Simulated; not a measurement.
Correlation energies from several functionals, in hartree. Species: Ru32+ [Ne] 3s2; Ne [Ne]; N [He] 2s2 2p3; In19+ [Ar] 3d10 4s2. All-electron calculation, non-relativistic Kohn-Sham, exchange-only PBE, spin-polarised, spherical densities, point nucleus. Program: a radial shooting solver on a logarithmic mesh with Libxc functionals. Every spin shell is full or empty, so the densities are truly spherical. Functionals are evaluated on that one density, not self-consistently.

functional,Ru32+,Ne,N,In19+
PW92,-1.4405,-0.73923,-0.42535,-3.3324
VWN5,-1.4457,-0.74279,-0.42776,-3.3462
PZ,-1.4441,-0.73661,-0.41980,-3.3367
Chachiyo,-1.4295,-0.72372,-0.41174,-3.3001
PBEsol,-0.60541,-0.40707,-0.21347,-1.8816
LYP,-0.60202,-0.38267,-0.19201,-1.6315
PW91,-0.60958,-0.37703,-0.19564,-1.8208
AM05,-1.3019,-0.66418,-0.37898,-3.0888
B95,-0.78964,-0.38677,-0.18971,-2.1708
Tao-Mo,-0.46383,-0.30986,-0.15112,-1.5760

Cost: 4 timed runs behind this took 0.1 to 0.17 s of wall time each, on one thread (processor not recorded).
